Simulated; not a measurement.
Ionisation ladder of ytterbium, from Yb44+ to Yb65+. Each ion is in the ground configuration listed by NIST, and IE = E(next ion) - E(this ion). All-electron calculation, Dirac Kohn-Sham, BLYP, spin-unpolarised, spherical densities, finite nucleus; open shells fill j = l - 1/2 first; Fermi nuclear charge, rms radius 5.3108 fm. Program: a radial shooting solver on a logarithmic mesh with Libxc functionals.

| species | configuration | E (hartree) | IE, Delta-SCF (eV) | <r> HOMO (bohr) | IE, NIST (eV) | kind | error (eV) |
|---|---|---|---|---|---|---|---|
| Yb44+ | [Ar] 3d8 | -12657.5384 | 3682.9 | 0.188 | 3677 | theory | +5.9 |
| Yb45+ | [Ar] 3d7 | -12522.1937 | 3805.0 | 0.187 | 3805 | theory | 0.0 |
| Yb46+ | [Ar] 3d6 | -12382.3627 | 3928.5 | 0.185 | 3929 | theory | -0.5 |
| Yb47+ | [Ar] 3d5 | -12237.9927 | 4053.4 | 0.184 | 4051 | theory | +2.4 |
| Yb48+ | [Ar] 3d4 | -12089.0318 | 4239.7 | 0.178 | 4238 | theory | +1.7 |
| Yb49+ | [Ar] 3d3 | -11933.2269 | 4369.8 | 0.177 | 4364 | theory | +5.8 |
| Yb50+ | [Ar] 3d2 | -11772.6411 | 4501.2 | 0.176 | 4502 | theory | -0.8 |
| Yb51+ | [Ar] 3d1 | -11607.2239 | 4634.0 | 0.174 | 4630 | theory | +4.0 |
| Yb52+ | [Ar] | -11436.9267 | 4997.2 | 0.201 | 4988 | theory | +9.2 |
| Yb53+ | [Ne] 3s2 3p5 | -11253.2839 | 5112.8 | 0.200 | 5101 | theory | +11.8 |
| Yb54+ | [Ne] 3s2 3p4 | -11065.3919 | 5228.9 | 0.199 | 5224 | theory | +4.9 |
| Yb55+ | [Ne] 3s2 3p3 | -10873.2329 | 5345.4 | 0.198 | 5339 | theory | +6.4 |
| Yb56+ | [Ne] 3s2 3p2 | -10676.7940 | 5749.2 | 0.186 | 5731 | theory | +18.2 |
| Yb57+ | [Ne] 3s2 3p1 | -10465.5164 | 5872.8 | 0.185 | 5860 | theory | +12.8 |
| Yb58+ | [Ne] 3s2 | -10249.6954 | 6135.7 | 0.196 | 6111 | theory | +24.7 |
| Yb59+ | [Ne] 3s1 | -10024.2135 | 6247.4 | 0.195 | 6236 | theory | +11.4 |
| Yb60+ | [Ne] | -9794.6246 | 13812.2 | 0.0746 | 13784 | theory | +28.2 |
| Yb61+ | [He] 2s2 2p5 | -9287.0346 | 14127.3 | 0.0741 | 14093 | theory | +34.3 |
| Yb62+ | [He] 2s2 2p4 | -8767.8660 | 14444.1 | 0.0736 | 14435 | theory | +9.1 |
| Yb63+ | [He] 2s2 2p3 | -8237.0566 | 14762.1 | 0.0732 | 14752 | theory | +10.1 |
| Yb64+ | [He] 2s2 2p2 | -7694.5597 | 16247.5 | 0.0658 | 16191 | theory | +56.5 |
| Yb65+ | [He] 2s2 2p1 | -7097.4750 | 16600.2 | 0.0654 | 16570 | theory | +30.2 |

Reference values: NIST Atomic Spectra Database (exp. = measured, semi-emp. = semi-empirical, theory = theoretical value adopted there). The ionisation energy per charge of the ion left behind rises most, in proportion, at Yb60+ ([Ne]), from 104.12 to 226.43 eV. Spin polarisation and multiplet splitting are left out, so open shells lie too high by an amount that depends on their filling.

Beside tabulated values, note that spin-unpolarised runs miss the spin-polarisation part of the exchange energy of open shells.

Run times: 23 timed runs behind this took 0.02 to 0.07 s of wall time each (median 0.05 s), on one thread (processor not recorded).
